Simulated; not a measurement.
All-electron atom: Bi2+ in [Hg] 6p1 (the NIST ground configuration).

Calculated with a radial shooting solver on a logarithmic mesh with Libxc functionals: scalar-relativistic Kohn-Sham, SCAN, spin-unpolarised, spherical densities, finite nucleus; meta-GGA in the generalised Kohn-Sham scheme; Fermi nuclear charge, rms radius 5.5211 fm.

Energy parts (eV):
total: -585771.55
kinetic: 663962.40
electron-nucleus: -1462387.25
Hartree: 223417.17
exchange-correlation: -10763.87

Orbitals (lengths in bohr, moments of r in powers of bohr; <r^-3> diverges for s and p1/2):
orbital  occ.  eigenvalue (eV)       <r^4>  <r^-3>      <r>
1s          2        -90741.74   3.333e-07       -  0.01579
2s          2        -16349.62  0.00004777       -  0.06646
2p          6        -13988.42  0.00004001   31050  0.06054
3s          2        -3973.835    0.001706       -   0.1714
3p          6        -3295.631    0.001919    7243   0.1737
3d         10        -2611.916    0.001479   870.1   0.1576
4s          2        -932.7076     0.03689       -   0.3769
4p          6        -709.5060     0.04964    1791   0.4021
4d         10        -453.0893     0.06646   191.5   0.4224
5s          2        -178.2478      0.8635       -   0.8329
4f         14        -171.8851      0.1043   39.33   0.4411
5p          6        -115.7152       1.514   339.6   0.9477
5d         10         -45.1734       5.032   24.57    1.225
6s          2         -31.2578       34.25       -    2.077
6p          1         -19.3751       83.07   38.70    2.573

The highest occupied level is 6p at -19.375 eV. The electron density at the nucleus is 3.212e+06 e/bohr^3 (large components only).

Run on one thread of a shared host, so times are rough (Intel(R) Xeon(R) Platinum 8488C): 0.15 s of CPU time, 0.16 s wall, 12 iterations on 2299 mesh points.
